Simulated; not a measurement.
Consider the hydrogenolysis of the Sn–O bond: `C[N](C)[Sn]([OH])([N](C)C)[N](C)C` + H₂ → `C[N](C)[SnH]([N](C)C)[N](C)C` + H₂O.

Isolated molecules relaxed with PBE0-D4/def2-TZVP; ΔE leaves out vibrations. CCSD(T)/CBS is the MP2 limit (def2-TZVPP, def2-QZVPP) plus CCSD(T) − MP2 in def2-TZVPP, frozen cores. This one scheme is used for every species. DFT in def2-TZVPP. B3LYP here is the variant with VWN-RPA as its local correlation; programs differ in this. def2 core potentials past Kr. For Sn outer-core shells are correlated without core-valence functions, which leaves a few kJ/mol of doubt a bond. Each species was taken in one conformer, which may not be the lowest.

(1) Is it downhill or uphill in electronic energy at CCSD(T)/CBS, and by how much? (Best estimate.)

(2) What do these levels give: BLYP-D4, B3LYP-D4, revPBE, LC-ωPBE, HF/def2-SVP, MP2/def2-SVP? (Estimate.)

Largest T1 diagnostic among the species: 0.012.

## Answers

(1) The program gave: Uphill: ΔE = +11.6 kJ/mol.

(2) The calculation gave: BLYP-D4 18.4, B3LYP-D4 11.9, revPBE 6.9, LC-ωPBE 4.3, HF/def2-SVP -9.4, MP2/def2-SVP 16.0 kJ/mol.

In def2-TZVPP, CCSD(T) changes the Hartree–Fock value by +10.9 kJ/mol (the triples alone add +4.4 kJ/mol) and MP2 changes it by +15.3 kJ/mol. From r2SCAN to r2SCAN0 (25 % exact exchange), in def2-TZVPP and without D4, ΔE moves by −7.8 kJ/mol. Leaving LDA and LC-ωPBE aside and taking each functional with its dispersion term where it has one, the values, not all of them listed here, spread over 15.4 kJ/mol, from HSE06-D4 to BLYP-D4. LDA lies −8.6 kJ/mol from PBE without D4.

Wall-clock times of runs on species here (2 to 30 atoms): PBE0-D4/def2-TZVP vibrational analysis (2 runs), 0.15 to 0.8 s each on 2 threads; CCSD(T)/def2-TZVPP single point (4 runs), 0.1 s to 2.1 min each on 2 to 11 threads, plus one NVIDIA H100 GPU for 2 of the runs. The processor was AMD EPYC 7R13 (where recorded). Some hosts were shared with other jobs. The program was a development build.
